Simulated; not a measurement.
Input (B3LYP-D3(BJ)/def2-TZVP):

Input:
```yaml
crystal:
  periodic: [false, false, false]
  atoms:
    - {symbol: Cr, position_ang: [-0.03157874, -0.01028264, -1.66787028]}
    - {symbol: C, position_ang: [-0.04005898, 0.02842124, 0.22671196]}
    - {symbol: C, position_ang: [-0.03610379, 0.03541898, 1.46354088]}
basis:
  gaussian:
    orbitals: def2-TZVP
hamiltonian:
  xc: b3lyp
  dispersion: d3bj
magnetization: {spin_polarized: true, initial_magnetization: 4}
relax: {f_tol: 0.002, max_steps: 150}
```

End of the output:

```
integrals: 0.03 GiB planned
846 factors; their error is unknown
mean field: 0.43 GiB planned
mean field evaluation 704: about -30491.7023 eV, gradient 2.2e-5 eV
mean field evaluation 736: about -30489.1818 eV, gradient 2.0e-1 eV
mean field evaluation 768: about -30480.7861 eV, gradient 3.6e1 eV
mean field evaluation 800: about -30490.0095 eV, gradient 3.0e0 eV
mean field -30491.70228504 eV, -1120.5493909572 hartree, gradient 1.0e-5 eV, S^2 6.269566; 11 other end points of the search recorded, 0 dependent functions left out
the calculation of the forces begins
reference -30491.70249327 eV, -1120.5493986095 hartree; 20, 16 occupied and 87, 91 virtual orbitals, 846 factors
Total energy: -30491.81958801 eV, -1120.5537017616 hartree
Atom 0 at     0.143027    -0.340616    -1.180966 Å, force     0.000007    -0.000013    -0.000012 eV/Å
Atom 1 at    -0.404622     0.732168     0.398228 Å, force    -0.000023     0.000043     0.000005 eV/Å
Atom 2 at     0.153854    -0.337995     0.805121 Å, force     0.000016    -0.000030     0.000007 eV/Å
Dipole moment:     0.183007    -0.366615    -1.215433 e Å
```

The determinant is spin-contaminated: <S^2> is 6.27 against 6.00 for a pure state.
